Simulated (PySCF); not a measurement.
PySCF input (MN15/def2-TZVPD):

```python
from pyscf import gto, scf, dft

mol = gto.M(
    atom='''
    Si   -1.18570912    0.14764476   -0.01563206
    Si    1.00481334   -0.04033968    0.00841917
    H    -1.32550406   -1.38275470    0.07066875
    H     1.90470915   -1.24441151    0.08247083
    H     1.95333576    1.12489513   -0.05215915
    ''',
    basis='def2-tzvpd',
    charge=-1,
    spin=0,
    verbose=4,
)

mf = dft.RKS(mol, xc='mn15').density_fit(auxbasis='def2-universal-jkfit')
mf.grids.level = 4
mf.conv_tol = 1e-9
mf.max_cycle = 100
mf.max_memory = 1500
mf.kernel()
if not mf.converged:
    mf = mf.newton()
    mf.kernel(mf.make_rdm1())
mf.analyze()
```

Output:

```
PySCF version 2.14.0

[INPUT] verbose = 4
[INPUT] num. atoms = 5
[INPUT] num. electrons = 32
[INPUT] charge = -1
[INPUT] spin (= nelec alpha-beta = 2S) = 0
[INPUT] symmetry False subgroup None
[INPUT] Mole.unit = angstrom
[INPUT] Symbol           X                Y                Z      unit          X                Y                Z       unit  Magmom
[INPUT]  1 Si    -1.185709120000   0.147644760000  -0.015632060000 AA   -2.240665500199   0.279008160127  -0.029540312163 Bohr   0.0
[INPUT]  2 Si     1.004813340000  -0.040339680000   0.008419170000 AA    1.898822018909  -0.076230947153   0.015909925496 Bohr   0.0
[INPUT]  3 H     -1.325504060000  -1.382754700000   0.070668750000 AA   -2.504839650399  -2.613027680455   0.133544583065 Bohr   0.0
[INPUT]  4 H      1.904709150000  -1.244411510000   0.082470830000 AA    3.599378640453  -2.351596940156   0.155847281966 Bohr   0.0
[INPUT]  5 H      1.953335760000   1.124895130000  -0.052159150000 AA    3.691269615719   2.125743714557  -0.098566508390 Bohr   0.0

nuclear repulsion = 69.542086522759
number of shells = 45
number of NR pGTOs = 171
number of NR cGTOs = 113
basis = def2-tzvpd
ecp = {}

******** <class 'pyscf.df.df_jk.DFRKS'> ********
method = DFRKS
initial guess = minao
damping factor = 0
level_shift factor = 0
DIIS = <class 'pyscf.scf.diis.CDIIS'>
diis_start_cycle = 1
diis_space = 8
diis_damp = 0
SCF conv_tol = 1e-09
SCF conv_tol_grad = None
SCF max_cycles = 100
direct_scf = False
XC library pyscf.dft.libxc version 7.1.2
    S. Lehtola, C. Steigemann, M. J. T. Oliveira, and M. A. L. Marques,  SoftwareX 7, 1–5 (2018)
XC functionals = mn15
    H. S. Yu, X. He, S. L. Li, and D. G. Truhlar,  Chem. Sci. 7, 5032–5051 (2016)
    H. S. Yu, X. He, S. L. Li, and D. G. Truhlar,  Chem. Sci. 7, 5032–5051 (2016)
radial grids:
    Treutler-Ahlrichs [JCP 102, 346 (1995); DOI:10.1063/1.469408] (M4) radial grids

becke partition: Becke, JCP 88, 2547 (1988); DOI:10.1063/1.454033
pruning grids: <function nwchem_prune>
grids dens level: 4
symmetrized grids: False
atomic radii adjust function: <function treutler_atomic_radii_adjust>
small_rho_cutoff = 0
Set gradient conv threshold to 3.16228e-05
Initial guess from minao.
tot grids = 104960
******** <class 'pyscf.df.df.DF'> ********
auxbasis = def2-universal-jkfit
init E= -580.285378587791
  HOMO = -0.194286831717639  LUMO = -0.0700326205022979  gap/eV = 3.38113
cycle= 1 E= -580.526141341659  delta_E= -0.241  |g|= 0.21  |ddm|= 1.69
  HOMO = 0.00946556470332816  LUMO = 0.171332209484754  gap/eV = 4.40462
cycle= 2 E= -580.536053294321  delta_E= -0.00991  |g|= 0.188  |ddm|= 0.999
  HOMO = -0.0249599504223514  LUMO = 0.144366037653791  gap/eV = 4.60759
cycle= 3 E= -580.550615868945  delta_E= -0.0146  |g|= 0.0462  |ddm|= 0.324
  HOMO = -0.0307230333111566  LUMO = 0.140356053141408  gap/eV = 4.65530
cycle= 4 E= -580.551207896253  delta_E= -0.000592  |g|= 0.0238  |ddm|= 0.146
  HOMO = -0.0303153710204089  LUMO = 0.139364714487703  gap/eV = 4.61723
cycle= 5 E= -580.551444591192  delta_E= -0.000237  |g|= 0.00649  |ddm|= 0.0719
  HOMO = -0.0318991112405786  LUMO = 0.138099200330307  gap/eV = 4.62589
cycle= 6 E= -580.551466548719  delta_E= -2.2e-05  |g|= 0.00112  |ddm|= 0.0547
  HOMO = -0.0320156438334394  LUMO = 0.137967943689603  gap/eV = 4.62549
cycle= 7 E= -580.551467640724  delta_E= -1.09e-06  |g|= 0.000529  |ddm|= 0.0195
  HOMO = -0.0320806050989937  LUMO = 0.137900761647737  gap/eV = 4.62543
cycle= 8 E= -580.551467818868  delta_E= -1.78e-07  |g|= 0.00015  |ddm|= 0.00593
  HOMO = -0.0320930961306285  LUMO = 0.137884367348928  gap/eV = 4.62532
cycle= 9 E= -580.551467837195  delta_E= -1.83e-08  |g|= 2.67e-05  |ddm|= 0.00226
  HOMO = -0.032092527253754  LUMO = 0.137887152710878  gap/eV = 4.62538
cycle= 10 E= -580.551467837858  delta_E= -6.63e-10  |g|= 6.62e-06  |ddm|= 0.000444
  HOMO = -0.032093450949386  LUMO = 0.137885952183275  gap/eV = 4.62538
Extra cycle  E= -580.551467837891  delta_E= -3.32e-11  |g|= 4.55e-06  |ddm|= 7.41e-05
converged SCF energy = -580.551467837891
**** SCF Summaries ****
Total Energy =                        -580.551467837891209
Nuclear Repulsion Energy =              69.542086522758993
One-electron Energy =                 -949.086977141786747
Two-electron Energy =                  298.993422781136644
Two-electron Coulomb Energy =          341.813299495698971
DFT Exchange-Correlation Energy =      -42.819876714562319
HOMO-LUMO gap [eV] =                     4.625375154092040
**** MO energy ****
MO #1   energy= -65.0494569892565  occ= 2
MO #2   energy= -65.0372016529712  occ= 2
MO #3   energy= -4.94773442053955  occ= 2
MO #4   energy= -4.93278431892885  occ= 2
MO #5   energy= -3.47048528958982  occ= 2
MO #6   energy= -3.46978590758076  occ= 2
MO #7   energy= -3.46678701598753  occ= 2
MO #8   energy= -3.45684495325913  occ= 2
MO #9   energy= -3.45386919883265  occ= 2
MO #10  energy= -3.45102383780846  occ= 2
MO #11  energy= -0.377250084120398 occ= 2
MO #12  energy= -0.289821695594922 occ= 2
MO #13  energy= -0.20045339473074  occ= 2
MO #14  energy= -0.134901623464863 occ= 2
MO #15  energy= -0.0645735309023525 occ= 2
MO #16  energy= -0.032093450949386 occ= 2
MO #17  energy= 0.137885952183275  occ= 0
MO #18  energy= 0.173109886627538  occ= 0
MO #19  energy= 0.181185779865762  occ= 0
MO #20  energy= 0.203709725093963  occ= 0
MO #21  energy= 0.230827044556321  occ= 0
MO #22  energy= 0.237056310734707  occ= 0
MO #23  energy= 0.239598410695814  occ= 0
MO #24  energy= 0.252826732180674  occ= 0
MO #25  energy= 0.258510453393326  occ= 0
MO #26  energy= 0.269783500316078  occ= 0
MO #27  energy= 0.278886925730412  occ= 0
MO #28  energy= 0.280611421055538  occ= 0
MO #29  energy= 0.295118285611125  occ= 0
MO #30  energy= 0.306766147061932  occ= 0
MO #31  energy= 0.329543416095376  occ= 0
MO #32  energy= 0.350853448034316  occ= 0
MO #33  energy= 0.368226682275385  occ= 0
MO #34  energy= 0.374786014190219  occ= 0
MO #35  energy= 0.39064483552      occ= 0
MO #36  energy= 0.417711317999667  occ= 0
MO #37  energy= 0.426348978135087  occ= 0
MO #38  energy= 0.435653450852929  occ= 0
MO #39  energy= 0.45014378394697   occ= 0
MO #40  energy= 0.46055073156489   occ= 0
MO #41  energy= 0.46672451932358   occ= 0
MO #42  energy= 0.470442020671365  occ= 0
MO #43  energy= 0.493719137139995  occ= 0
MO #44  energy= 0.499859514520922  occ= 0
MO #45  energy= 0.514971562807304  occ= 0
MO #46  energy= 0.517286206612891  occ= 0
MO #47  energy= 0.543034518189134  occ= 0
MO #48  energy= 0.55199957521722   occ= 0
MO #49  energy= 0.552391545521326  occ= 0
MO #50  energy= 0.586229115234917  occ= 0
MO #51  energy= 0.594806127009298  occ= 0
MO #52  energy= 0.598749789009597  occ= 0
MO #53  energy= 0.647620648533438  occ= 0
MO #54  energy= 0.668469067843576  occ= 0
MO #55  energy= 0.672641858055522  occ= 0
MO #56  energy= 0.678090993193355  occ= 0
MO #57  energy= 0.714246601940761  occ= 0
MO #58  energy= 0.729982980083445  occ= 0
MO #59  energy= 0.792203115065348  occ= 0
MO #60  energy= 0.833660247455859  occ= 0
MO #61  energy= 0.847963576124094  occ= 0
MO #62  energy= 0.905761459670696  occ= 0
MO #63  energy= 0.949981428935009  occ= 0
MO #64  energy= 1.12561969386172   occ= 0
MO #65  energy= 1.14606915311061   occ= 0
MO #66  energy= 1.14708470202004   occ= 0
MO #67  energy= 1.16379037746364   occ= 0
MO #68  energy= 1.19547300827985   occ= 0
MO #69  energy= 1.21733585739629   occ= 0
MO #70  energy= 1.23543215575517   occ= 0
MO #71  energy= 1.26282947918398   occ= 0
MO #72  energy= 1.27069474747046   occ= 0
MO #73  energy= 1.27777248833265   occ= 0
MO #74  energy= 1.29261657082288   occ= 0
MO #75  energy= 1.29892306734805   occ= 0
MO #76  energy= 1.32082592268354   occ= 0
MO #77  energy= 1.35343338757647   occ= 0
MO #78  energy= 1.36826901508812   occ= 0
MO #79  energy= 1.38043721798156   occ= 0
MO #80  energy= 1.39584465813368   occ= 0
MO #81  energy= 1.40157859110599   occ= 0
MO #82  energy= 1.41012511568952   occ= 0
MO #83  energy= 1.43231034194462   occ= 0
MO #84  energy= 1.47575074924634   occ= 0
MO #85  energy= 1.50355809810771   occ= 0
MO #86  energy= 1.52691343407467   occ= 0
MO #87  energy= 1.58043827064875   occ= 0
MO #88  energy= 1.65807733048703   occ= 0
MO #89  energy= 1.68947400705931   occ= 0
MO #90  energy= 1.74364932169251   occ= 0
MO #91  energy= 1.81902358253061   occ= 0
MO #92  energy= 1.97249129287331   occ= 0
MO #93  energy= 2.00638439401699   occ= 0
MO #94  energy= 2.01708832016346   occ= 0
MO #95  energy= 2.07085587950687   occ= 0
MO #96  energy= 2.07731531527013   occ= 0
MO #97  energy= 2.1394270751281    occ= 0
MO #98  energy= 2.14120897299977   occ= 0
MO #99  energy= 2.30500819910126   occ= 0
MO #100 energy= 2.54648515871351   occ= 0
MO #101 energy= 2.62621046028697   occ= 0
MO #102 energy= 2.65228918537899   occ= 0
MO #103 energy= 2.83735756918178   occ= 0
MO #104 energy= 2.96861327982735   occ= 0
MO #105 energy= 3.00088999284665   occ= 0
MO #106 energy= 6.00311255372196   occ= 0
MO #107 energy= 6.14205579526743   occ= 0
MO #108 energy= 6.23522435231846   occ= 0
MO #109 energy= 6.23622735053509   occ= 0
MO #110 energy= 6.2855380948741    occ= 0
MO #111 energy= 6.37611257048872   occ= 0
MO #112 energy= 10.1048571608655   occ= 0
MO #113 energy= 10.587552912356    occ= 0
 ** Mulliken pop on meta-lowdin orthogonal AOs  **
 ** Mulliken pop  **
pop of  0 Si 1s           1.99993
pop of  0 Si 2s           1.99840
pop of  0 Si 3s           1.56184
pop of  0 Si 4s           0.01766
pop of  0 Si 5s           0.00262
pop of  0 Si 6s           0.00133
pop of  0 Si 2px          1.99969
pop of  0 Si 2py          1.99969
pop of  0 Si 2pz          1.99968
pop of  0 Si 3px          1.00600
pop of  0 Si 3py          1.02152
pop of  0 Si 3pz          0.80168
pop of  0 Si 4px          0.00612
pop of  0 Si 4py          0.00483
pop of  0 Si 4pz          0.00519
pop of  0 Si 5px          0.00152
pop of  0 Si 5py          0.00187
pop of  0 Si 5pz          0.00135
pop of  0 Si 6px          0.00023
pop of  0 Si 6py          0.00024
pop of  0 Si 6pz          0.00022
pop of  0 Si 3dxy         0.00141
pop of  0 Si 3dyz         0.00059
pop of  0 Si 3dz^2        0.00693
pop of  0 Si 3dxz         0.00561
pop of  0 Si 3dx2-y2      0.01008
pop of  0 Si 4dxy         0.00068
pop of  0 Si 4dyz         0.00001
pop of  0 Si 4dz^2        0.00020
pop of  0 Si 4dxz         0.00002
pop of  0 Si 4dx2-y2      0.00079
pop of  0 Si 5dxy         0.00099
pop of  0 Si 5dyz         0.00003
pop of  0 Si 5dz^2        0.00009
pop of  0 Si 5dxz         0.00019
pop of  0 Si 5dx2-y2      0.00078
pop of  0 Si 4f-3         0.00045
pop of  0 Si 4f-2         0.00000
pop of  0 Si 4f-1         0.00015
pop of  0 Si 4f+0         0.00009
pop of  0 Si 4f+1         0.00028
pop of  0 Si 4f+2         0.00001
pop of  0 Si 4f+3         0.00049
pop of  1 Si 1s           1.99993
pop of  1 Si 2s           1.99839
pop of  1 Si 3s           1.14970
pop of  1 Si 4s           0.00387
pop of  1 Si 5s           0.00194
pop of  1 Si 6s           0.00105
pop of  1 Si 2px          1.99969
pop of  1 Si 2py          1.99969
pop of  1 Si 2pz          1.99969
pop of  1 Si 3px          0.95271
pop of  1 Si 3py          0.80631
pop of  1 Si 3pz          1.16821
pop of  1 Si 4px          0.00463
pop of  1 Si 4py          0.00299
pop of  1 Si 4pz          0.00893
pop of  1 Si 5px          0.00050
pop of  1 Si 5py          0.00149
pop of  1 Si 5pz          0.00144
pop of  1 Si 6px          0.00021
pop of  1 Si 6py          0.00023
pop of  1 Si 6pz          0.00026
pop of  1 Si 3dxy         0.00858
pop of  1 Si 3dyz         0.00005
pop of  1 Si 3dz^2        0.00223
pop of  1 Si 3dxz         0.00200
pop of  1 Si 3dx2-y2      0.00382
pop of  1 Si 4dxy         0.00187
pop of  1 Si 4dyz         0.00002
pop of  1 Si 4dz^2        0.00052
pop of  1 Si 4dxz         0.00013
pop of  1 Si 4dx2-y2      0.00078
pop of  1 Si 5dxy         0.00261
pop of  1 Si 5dyz         0.00000
pop of  1 Si 5dz^2        0.00033
pop of  1 Si 5dxz         0.00002
pop of  1 Si 5dx2-y2      0.00022
pop of  1 Si 4f-3         0.00032
pop of  1 Si 4f-2         0.00001
pop of  1 Si 4f-1         0.00024
pop of  1 Si 4f+0         0.00056
pop of  1 Si 4f+1         0.00065
pop of  1 Si 4f+2         0.00014
pop of  1 Si 4f+3         0.00141
pop of  2 H 1s            1.12277
pop of  2 H 2s            0.00204
pop of  2 H 3s            0.00065
pop of  2 H 2px           0.00045
pop of  2 H 2py           0.00125
pop of  2 H 2pz           0.00098
pop of  2 H 3px           0.00040
pop of  2 H 3py           0.00319
pop of  2 H 3pz           0.00068
pop of  3 H 1s            1.13073
pop of  3 H 2s            0.00120
pop of  3 H 3s            0.00083
pop of  3 H 2px           0.00049
pop of  3 H 2py           0.00120
pop of  3 H 2pz           0.00049
pop of  3 H 3px           0.00121
pop of  3 H 3py           0.00081
pop of  3 H 3pz           0.00050
pop of  4 H 1s            1.13401
pop of  4 H 2s            0.00097
pop of  4 H 3s            0.00055
pop of  4 H 2px           0.00057
pop of  4 H 2py           0.00103
pop of  4 H 2pz           0.00056
pop of  4 H 3px           0.00100
pop of  4 H 3py           0.00108
pop of  4 H 3pz           0.00054
 ** Mulliken atomic charges  **
charge of    0Si =     -0.46145
charge of    1Si =     -0.12834
charge of    2H =     -0.13242
charge of    3H =     -0.13747
charge of    4H =     -0.14031

WARN: System has nonzero charge -1; the dipole moment is origin-dependent.
Location of origin: [0. 0. 0.]

Dipole moment(X, Y, Z, Debye):  1.28278, -0.29344,  0.02453
```

It need not be the lowest isomer of its formula. Whether it binds its extra electron was not tested at this geometry.
